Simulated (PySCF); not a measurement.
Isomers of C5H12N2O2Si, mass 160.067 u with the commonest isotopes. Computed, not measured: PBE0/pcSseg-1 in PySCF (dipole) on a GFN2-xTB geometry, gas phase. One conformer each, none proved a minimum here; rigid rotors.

Question: Order these by rotational constant A, largest first.
A. `[CH3:1][C:2](=[O:3])[CH2:4][CH2:5][NH:6][C:7](=[O:8])[SiH2:9][NH2:10]` with C1–C2–C4–C5 -158°, C2–C4–C5–N6 -172°, C4–C5–N6–C7 -84°, C5–N6–C7–O8 -3°, N6–C7–Si9–N10 22°
B. `[CH3:1][O:2][Si@H:3]1[N:4]([CH3:5])[CH2:6][CH2:7][N:8]1[CH:9]=[O:10]` with C1–O2–Si3–N4 179°, C7–N8–C9–O10 -177°, O2–Si3–N4–C5 -59°, Si3–N4–C6–C7 9°, N4–C6–C7–N8 -23°, C6–C7–N8–C9 -154°
C. `[CH3:1][CH2:2][O:3][Si:4]1([CH:5]=[O:6])[NH:7][CH2:8][CH2:9][NH:10]1` with C1–C2–O3–Si4 -58°, C2–O3–Si4–C5 -36°, O3–Si4–C5–O6 31°, O3–Si4–N7–C8 -107°, Si4–N7–C8–C9 -30°, N7–C8–C9–N10 38°, C8–C9–N10–Si4 -30°

Answer: A (2848 MHz), C (1800 MHz), B (1553 MHz).

Question: Order these by radius of gyration √(Σ m r²/M), smallest first.
A. `[CH3:1][C:2](=[O:3])[CH2:4][CH2:5][NH:6][C:7](=[O:8])[SiH2:9][NH2:10]` with C1–C2–C4–C5 -158°, C2–C4–C5–N6 -172°, C4–C5–N6–C7 -84°, C5–N6–C7–O8 -3°, N6–C7–Si9–N10 22°
B. `[CH3:1][CH2:2][O:3][Si:4]1([CH:5]=[O:6])[NH:7][CH2:8][CH2:9][NH:10]1` with C1–C2–O3–Si4 -58°, C2–O3–Si4–C5 -36°, O3–Si4–C5–O6 31°, O3–Si4–N7–C8 -107°, Si4–N7–C8–C9 -30°, N7–C8–C9–N10 38°, C8–C9–N10–Si4 -30°
C. `[CH3:1][O:2][Si@H:3]1[N:4]([CH3:5])[CH2:6][CH2:7][N:8]1[CH:9]=[O:10]` with C1–O2–Si3–N4 179°, C7–N8–C9–O10 -177°, O2–Si3–N4–C5 -59°, Si3–N4–C6–C7 9°, N4–C6–C7–N8 -23°, C6–C7–N8–C9 -154°

Answer: C (2.180 Å), B (2.214 Å), A (2.917 Å).

Question: Order these by out-of-plane moment Σ m c² = (Ia + Ib − Ic)/2, largest first.
A. `[CH3:1][O:2][Si@H:3]1[N:4]([CH3:5])[CH2:6][CH2:7][N:8]1[CH:9]=[O:10]` with C1–O2–Si3–N4 179°, C7–N8–C9–O10 -177°, O2–Si3–N4–C5 -59°, Si3–N4–C6–C7 9°, N4–C6–C7–N8 -23°, C6–C7–N8–C9 -154°
B. `[CH3:1][C:2](=[O:3])[CH2:4][CH2:5][NH:6][C:7](=[O:8])[SiH2:9][NH2:10]` with C1–C2–C4–C5 -158°, C2–C4–C5–N6 -172°, C4–C5–N6–C7 -84°, C5–N6–C7–O8 -3°, N6–C7–Si9–N10 22°
C. `[CH3:1][CH2:2][O:3][Si:4]1([CH:5]=[O:6])[NH:7][CH2:8][CH2:9][NH:10]1` with C1–C2–O3–Si4 -58°, C2–O3–Si4–C5 -36°, O3–Si4–C5–O6 31°, O3–Si4–N7–C8 -107°, Si4–N7–C8–C9 -30°, N7–C8–C9–N10 38°, C8–C9–N10–Si4 -30°

Answer: C (101.37 u·Å²), B (56.55 u·Å²), A (23.53 u·Å²).

```tsv
SMILES	point group	Ia (u·Å²)	Ib (u·Å²)	Ic (u·Å²)	κ	μa (D)	μb (D)	μc (D)
CC(=O)CCNC(=O)[SiH2]N	C1	177.47	1240.98	1305.34	-0.98	2.02	1.91	2.72
CCO[Si]1(C=O)NCCN1	C1	280.79	605.05	683.09	-0.82	1.79	0.82	0.34
CO[Si@H]1N(C)CCN1C=O	C1	325.39	458.59	736.93	-0.04	3.15	0.83	0.05
```

Timing: 3 timed runs behind this (PBE0/pcSseg-1 NMR shielding; inputs of 22 atoms) took 72 s to 2.9 min of wall time each, on one thread of Arm Neoverse V1 or Intel Xeon at 2.5 GHz. The hosts were shared, so the times are rough.
